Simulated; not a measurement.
Consider the redistribution: `CB/C=C/O` + `O[SiH2]O[SiH2]F` → `B/C=C/O` + `C[SiH](F)O[SiH2]O`.

Calculated with an electronic-structure code (gas phase, PBE0-D4/def2-TZVP geometries, no zero-point term in ΔE). CCSD(T)/CBS is the MP2 limit (def2-TZVPP, def2-QZVPP) plus CCSD(T) − MP2 in def2-TZVPP, frozen cores. This one scheme is used for every species. Double bonds are as drawn, so ΔE can hold a change between cis and trans. Functionals use def2-TZVPP. B3LYP here is the variant with VWN-RPA as its local correlation; programs differ in this. One conformer a species, not always the lowest.

| level | ΔE (eV) |
| --- | --- |
| ωB97M-V | -0.27 |
| r2SCAN | -0.26 |
| B3LYP | -0.21 |
| SCS-MP2/def2-TZVPP | -0.22 |
| CCSD(T)/def2-TZVPP | -0.23 |
| HF/def2-QZVPP | -0.22 |
| HF/CBS(def2) | -0.22 |
| MP2/CBS(def2) | -0.24 |

(1) What does CCSD(T)/CBS give? (Estimate.)

Largest T1 diagnostic among the species: 0.013.

Answers

(1) The program gave: -0.23 eV. The listed levels differ from it by -0.04, -0.03, 0.02, 0.01, 0.00, 0.01, 0.01, -0.01 eV.

The D4 term adds −0.04 eV with B3LYP and −0.02 eV with PBE0; it sums over pairs of atoms, weighted by their polarisabilities, and B3LYP, whose exchange is more repulsive, gets the larger term.

CCSD(T)/CBS has its own doubt, a few kJ/mol and more with outer-core shells, so smaller differences from it don't rank the levels.

Wall-clock times of runs on species here (9 to 13 atoms): PBE0-D4/def2-TZVPP single point (4 runs), 1.2 to 3.4 s each on 2 to 4 threads, plus one NVIDIA H100 GPU for one of the runs; PBE0-D4/def2-TZVP vibrational analysis (2 runs), 72 s to 2 min each on 4 threads. They ran on various AMD EPYC, Arm Neoverse and Intel Xeon processors. The hosts and some GPUs were shared, and the program was a development build.
